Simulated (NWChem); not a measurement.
System: C₄H₅FO; SMILES C1(F)O[C@@H](C)C=1

The following NWChem deck was run.

```
start job
memory heap 200 mb stack 900 mb global 1100 mb
geometry units angstroms noautoz
  C     -0.116596     2.094687     0.509066
  C      0.074892     0.952826    -0.448003
  C      1.131192    -0.094227    -0.168804
  C      0.085935    -0.914788    -0.023089
  F     -0.141373    -2.167038     0.239045
  O     -0.954206    -0.094302    -0.245417
  H     -1.065840     2.615321     0.312442
  H      0.703267     2.819667     0.392245
  H     -0.114196     1.729721     1.546242
  H      0.010982     1.270378    -1.501630
  H      2.212913    -0.136664    -0.119216
end
basis spherical
  C library def2-svp
  F library def2-svp
  O library def2-svp
  H library def2-svp
end
dft
  xc slater pw91lda
  iterations 150
  mulliken
end
task dft energy
```

Output (shortened):

```
             Northwest Computational Chemistry Package (NWChem) 7.3.0
             --------------------------------------------------------

 C1  symmetry detected

                             Geometry "geometry" -> ""
                             -------------------------

 Output coordinates in angstroms (scale by  1.889725989 to convert to a.u.)

  No.       Tag          Charge          X              Y              Z
 ---- ---------------- ---------- -------------- -------------- --------------
    1 C                    6.0000    -0.15225526     2.09149736     0.48676554
    2 C                    6.0000     0.08404711     0.94406782    -0.45348013
    3 C                    6.0000     1.13971963    -0.09029590    -0.12838175
    4 C                    6.0000     0.09783885    -0.91993869    -0.01308781
    5 F                    9.0000    -0.12665738    -2.17226135     0.25111406
    6 O                    8.0000    -0.94154049    -0.11151639    -0.27891533
    7 H                    1.0000    -1.09884521     2.60118953     0.25231667
    8 H                    1.0000     0.66427127     2.82357439     0.39313792
    9 H                    1.0000    -0.18323760     1.73476122     1.52634210
   10 H                    1.0000     0.05459944     1.25265815    -1.51128846
   11 H                    1.0000     2.21935041    -0.12168346    -0.04010725

 Effective nuclear repulsion energy (a.u.)     235.5586718589

                                 NWChem DFT Module
                                 -----------------

 Summary of "ao basis" -> "ao basis" (spherical)
 ------------------------------------------------------------------------------
       Tag                 Description            Shells   Functions and Types
 ---------------- ------------------------------  ------  ---------------------
 C                          def2-svp                 6       14   3s2p1d
 F                          def2-svp                 6       14   3s2p1d
 O                          def2-svp                 6       14   3s2p1d
 H                          def2-svp                 3        5   2s1p

            General Information
            -------------------
          SCF calculation type: DFT
          Wavefunction type:  closed shell.
          No. of atoms     :    11
          No. of electrons :    46
           Alpha electrons :    23
            Beta electrons :    23
          Charge           :     0
          Spin multiplicity:     1
          Use of symmetry is: off; symmetry adaption is: off
          Maximum number of iterations: 150
          AO basis - number of functions:   109
                     number of shells:    51
          Convergence on energy requested:  1.00D-06
          Convergence on density requested:  1.00D-05
          Convergence on gradient requested:  5.00D-04

              XC Information
              --------------
                        Slater Exchange Functional  1.000 local
            Perdew 1991 LDA Correlation Functional  1.000 local

             Grid Information
             ----------------
          Grid used for XC integration:  medium
          Radial quadrature: Mura-Knowles
          Angular quadrature: Lebedev.
          Tag              B.-S. Rad. Rad. Pts. Rad. Cut. Ang. Pts.
          ---              ---------- --------- --------- ---------
          C                   0.70       49          10.0       434
          F                   0.50       49          12.0       434
          O                   0.60       49          10.0       434
          H                   0.35       45          11.0       434
          Grid pruning is: on
          Number of quadrature shells:   519
          Spatial weights used:  Erf1

      Superposition of Atomic Density Guess
      -------------------------------------

 Sum of atomic energies:        -326.97930240

      Non-variational initial energy
      ------------------------------

 Total energy =    -330.522500
 1-e energy   =    -914.110542
 2-e energy   =     348.029370
 HOMO         =      -0.245650
 LUMO         =       0.096505

     ---------------------------------------------
      Total Density - Mulliken Population Analysis
     ---------------------------------------------

    Atom       Charge   Shell Charges
 -----------   ------   -------------------------------------------------------
    1 C    6     6.20   1.99  0.97  0.15  2.08  1.00  0.02
    2 C    6     5.80   1.99  0.94  0.25  1.71  0.84  0.07
    3 C    6     6.51   1.99  0.98  0.39  2.15  0.97  0.03
    4 C    6     5.08   1.99  0.87  0.17  1.50  0.42  0.12
    5 F    9     9.31   1.99  1.14  0.75  3.41  2.01  0.01
    6 O    8     8.59   1.99  1.11  0.70  2.94  1.83  0.01
    7 H    1     0.90   0.67  0.20  0.03
    8 H    1     0.89   0.66  0.20  0.03
    9 H    1     0.91   0.67  0.22  0.02
   10 H    1     0.92   0.70  0.20  0.02
   11 H    1     0.90   0.65  0.22  0.03

   convergence    iter        energy       DeltaE   RMS-Dens  Diis-err
 ---------------- ----- ----------------- --------- --------- ---------
 d= 0,ls=0.0,diis     1   -327.4523367395 -5.63D+02  1.61D-02  1.57D+00
 d= 0,ls=0.0,diis     2   -327.2771439982  1.75D-01  1.05D-02  3.12D+00
 d= 0,ls=0.0,diis     3   -327.5716448343 -2.95D-01  2.87D-03  1.64D-01
 d= 0,ls=0.0,diis     4   -327.5857043588 -1.41D-02  1.47D-03  2.74D-02
 d= 0,ls=0.0,diis     5   -327.5886046533 -2.90D-03  5.17D-04  5.14D-03
  Resetting Diis
 d= 0,ls=0.0,diis     6   -327.5890471675 -4.43D-04  2.05D-04  6.01D-04
 d= 0,ls=0.0,diis     7   -327.5891148034 -6.76D-05  1.53D-04  5.64D-05
 d= 0,ls=0.0,diis     8   -327.5890806138  3.42D-05  1.14D-04  3.79D-04
 d= 0,ls=0.0,diis     9   -327.5891202037 -3.96D-05  1.88D-05  5.23D-06
 d= 0,ls=0.0,diis    10   -327.5891207365 -5.33D-07  3.95D-06  2.87D-07

         Total DFT energy =     -327.589120736513
      One electron energy =     -917.464375251881
           Coulomb energy =      394.211769907695
    Exchange-Corr. energy =      -39.895187251247
 Nuclear repulsion energy =      235.558671858920

 Numeric. integr. density =       46.000008027874

                       DFT Final Molecular Orbital Analysis
                       ------------------------------------

 Vector   21  Occ=2.000000D+00  E=-3.088376D-01
              MO Center= -1.0D-01,  6.0D-01, -7.3D-02, r^2= 2.9D+00
   Bfn.  Coefficient  Atom+Function         Bfn.  Coefficient  Atom+Function
  ----- ------------  ---------------      ----- ------------  ---------------
    74      0.320419   6 O  px               18     -0.276751   2 C  px
    33     -0.230461   3 C  py               77      0.217616   6 O  px
    32      0.196349   3 C  px               85     -0.192946   7 H  s
     5     -0.182583   1 C  py               19      0.167874   2 C  py
     4      0.157855   1 C  px              105      0.143709  11 H  s

 Vector   22  Occ=2.000000D+00  E=-2.910590D-01
              MO Center= -3.0D-01,  2.7D-01, -2.5D-01, r^2= 2.8D+00
   Bfn.  Coefficient  Atom+Function         Bfn.  Coefficient  Atom+Function
  ----- ------------  ---------------      ----- ------------  ---------------
    76      0.385663   6 O  pz               20     -0.270180   2 C  pz
    79      0.264443   6 O  pz              100      0.256767  10 H  s
    62      0.223913   5 F  pz               48      0.200370   4 C  pz
     6      0.178070   1 C  pz               65     -0.165358   5 F  pz
   101      0.156697  10 H  s                 3     -0.151086   1 C  s

 Vector   23  Occ=2.000000D+00  E=-1.993318D-01
              MO Center=  4.2D-01, -2.6D-01, -1.3D-01, r^2= 2.0D+00
   Bfn.  Coefficient  Atom+Function         Bfn.  Coefficient  Atom+Function
  ----- ------------  ---------------      ----- ------------  ---------------
    34      0.431034   3 C  pz               37      0.351918   3 C  pz
    76     -0.335469   6 O  pz               48      0.273473   4 C  pz
    79     -0.263645   6 O  pz               62      0.156707   5 F  pz
    65     -0.117809   5 F  pz                3     -0.116633   1 C  s
    51      0.115327   4 C  pz               33      0.111559   3 C  py

 Vector   24  Occ=0.000000D+00  E=-1.632823D-03
              MO Center=  3.3D-01, -3.0D-01, -1.2D-01, r^2= 3.0D+00
   Bfn.  Coefficient  Atom+Function         Bfn.  Coefficient  Atom+Function
  ----- ------------  ---------------      ----- ------------  ---------------
    48      0.547410   4 C  pz               51      0.538979   4 C  pz
     3      0.506691   1 C  s                37     -0.457192   3 C  pz
   101     -0.360912  10 H  s                34     -0.343437   3 C  pz
    17      0.314304   2 C  s                86     -0.303374   7 H  s
    91     -0.251304   8 H  s                76     -0.217663   6 O  pz

 Vector   25  Occ=0.000000D+00  E= 4.573789D-02
              MO Center=  2.0D-01,  1.8D+00, -1.4D-01, r^2= 5.5D+00
   Bfn.  Coefficient  Atom+Function         Bfn.  Coefficient  Atom+Function
  ----- ------------  ---------------      ----- ------------  ---------------
     3      1.617227   1 C  s                91     -1.145740   8 H  s
    17      1.124338   2 C  s               101     -0.935008  10 H  s
    86     -0.773499   7 H  s                96     -0.586686   9 H  s
    45     -0.543347   4 C  s                 8      0.463235   1 C  py
    23     -0.336678   2 C  pz               37      0.320754   3 C  pz

[...]
```

Level: LDA (Slater exchange, PW92)/def2-SVP. Coordinates come from a PBE0/def2-SVP optimisation.
